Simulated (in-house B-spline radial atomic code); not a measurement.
Whole-atom quantities along the 89-electron series, configuration 1s2 2s2 2p6 3s2 3p6 3d10 4s2 4p6 4d10 4f14 5s2 5p6 5d10 5f5/2(6) 5f7/2(1) 6s2 6p1/2(2). Breit and QED terms are first order and not part of the total energy; the density at the nucleus is averaged over the nuclear charge. Computed with an all-electron radial atomic-structure program (B-spline basis): Dirac-Hartree-Fock, jj configuration that fills j = l - 1/2 first, finite nuclei.

| ion | Z | E/Z² (Eh) | Σ<r²> (bohr²) | n(0)/Z³ (bohr⁻³) | Lamb diamagnetic shielding (ppm) | repulsion over attraction | Breit energy (eV) | self-energy (eV) | vacuum polarisation (eV) |
| --- | --- | --- | --- | --- | --- | --- | --- | --- | --- |
| Cf9+ | 98 | -3.4402 | 29.328 | 9.4334 | 15619.3 | 0.13056 | 1255.57 | 1220.8 | -317.96 |
| Es10+ | 99 | ? | ? | ? | ? | ? | ? | ? | ? |
| Fm11+ | 100 | ? | ? | ? | ? | ? | ? | ? | ? |
| Md12+ | 101 | -3.5049 | 24.505 | 11.042 | 16522.7 | 0.12659 | 1405.64 | 1403.18 | -384.91 |
| No13+ | 102 | -3.5268 | 23.212 | 11.664 | 16836.2 | 0.12524 | 1458.96 | 1469.81 | -410.42 |

**Question.** Fill in the row of Es10+.

**Answer.** E/Z² (Eh): -3.4617; Σ<r²> (bohr²): 27.531; n(0)/Z³ (bohr⁻³): 9.9462; Lamb diamagnetic shielding (ppm): 15914.7; repulsion over attraction: 0.12926; Breit energy (eV): 1304.01; self-energy (eV): 1278.87; vacuum polarisation (eV): -338.86.

**Question.** Fill in the row of Fm11+.

**Answer.** E/Z² (Eh): -3.4832; Σ<r²> (bohr²): 25.936; n(0)/Z³ (bohr⁻³): 10.459; Lamb diamagnetic shielding (ppm): 16215.5; repulsion over attraction: 0.12794; Breit energy (eV): 1354; self-energy (eV): 1339.59; vacuum polarisation (eV): -361.05.

**Question.** With what power of Z does the column «Breit energy (eV)» change over this range?

**Answer.** A fit of the logarithm of its size against log Z from Z = 98 to 102 has slope 3.75.

Timing: 5 timed runs behind this took 1.5 to 1.8 s of wall time each (median 1.7 s), on one thread (processor not recorded).
